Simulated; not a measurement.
Successive ionisation energies (eV) of one element, from differences of total energies of ions in their ground configurations, starting at charge 44: 2161.6, 2237.8, 2314.8, 2392.7, 2801.3, 2874.1, 2947.3, 3020.8, 3094.4, 3187.4, 3263.4, 3339.8, 3416.4, 3493.3, 3930.6, 4005.8, 4079.8, 4175.9, 4252.4, 4327.8, 4829.7, 4917.2. Method: scalar-relativistic Kohn-Sham, PBEsol, spin-polarised, spherical densities, finite nucleus; open shells are filled with parallel spins first (spin-orbit coupling, left out, can overturn this in heavy ions); Fermi nuclear charge, rms radius 5.8948 fm; computed with a radial shooting solver on a logarithmic mesh with Libxc functionals. Which element is it?

Answer. Plutonium (Z = 94). The first species listed is Pu44+ in [Kr] 4d10 4f4, the last Pu65+ in [Ar] 3d10 4s1.

Time and hardware: 23 timed runs behind this took 0.14 to 0.2 s of wall time each (median 0.17 s), on one thread (processor not recorded).
